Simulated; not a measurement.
`P[SiH2]CCl` + H–F → `F[SiH2]P` + `CCl` at 600 K and 1 bar (ligand exchange at the Si–C bond).

Isolated molecules relaxed with PBE0-D4/def2-TZVP; ΔE leaves out vibrations. CCSD(T)/CBS adds triple-zeta CCSD(T) − MP2 to the extrapolated MP2 energy (def2 sets, frozen cores). This one scheme is used for every species. Each species was taken in one conformer, which may not be the lowest.

```tsv
species	CCSD(T)/CBS energy (Eh)	H − E (kJ/mol)	S (J/(mol·K))
`P[SiH2]CCl`	-1131.45718	226.8	439.7
H–F	-100.39570	42.3	194.0
`F[SiH2]P`	-732.27050	143.4	367.9
`CCl`	-499.63220	125.0	268.9
```

H − E and S are ideal-gas, rigid-rotor, harmonic terms from PBE0-D4/def2-TZVP, for one conformer and one mirror image of each species. 1 Eh = 2625.50 kJ/mol, R = 8.31446 J/(mol·K).

Question: By hand: ΔE, ΔH, ΔS and ΔG.

Answer: ΔE = (-732.27050) + (-499.63220) − (-1131.45718) − (-100.39570) = -0.04982 Eh = -130.8 kJ/mol. Δ(H − E) = 143.4 + 125.0 − 226.8 − 42.3 = -0.7, so ΔH = -131.5 kJ/mol. ΔS = 367.9 + 268.9 − 439.7 − 194.0 = 3.1 J/(mol·K). ΔG = -131.5 − 600 × (3.1)/1000 = -133.4 kJ/mol.

Question: By hand: the equilibrium constant, and the temperature at which ΔG would vanish if ΔH and ΔS stayed fixed.

Answer: log₁₀ K = −ΔG/(RT ln 10) = 11.6. ΔH and −TΔS have one sign here, so there is no such temperature. One of them is within its doubt of zero, so this could turn.

The number of gas molecules stays the same, so ΔS is small and ΔH decides. A doubt of 5 kJ/mol in ΔE shifts log₁₀ K by 0.4 here. Other conformers and mirror images would add mixing entropy, several J/(mol·K) or more a flexible species. These are equilibria of isolated gas molecules and say nothing of rates. Largest T1 diagnostic: 0.013 (customary marks: 0.02 for closed shells, 0.045 for open ones).

Wall-clock times of runs on species here (2 to 10 atoms): PBE0-D4/def2-TZVP relaxation (4 runs), 0.76 to 44 s each; PBE0-D4/def2-TZVP vibrational analysis (4 runs), 1.2 s to 3.4 min each. They ran on 2 threads of Arm Neoverse V1 (where recorded). Some hosts were shared, so the times are rough. The program was a development build.
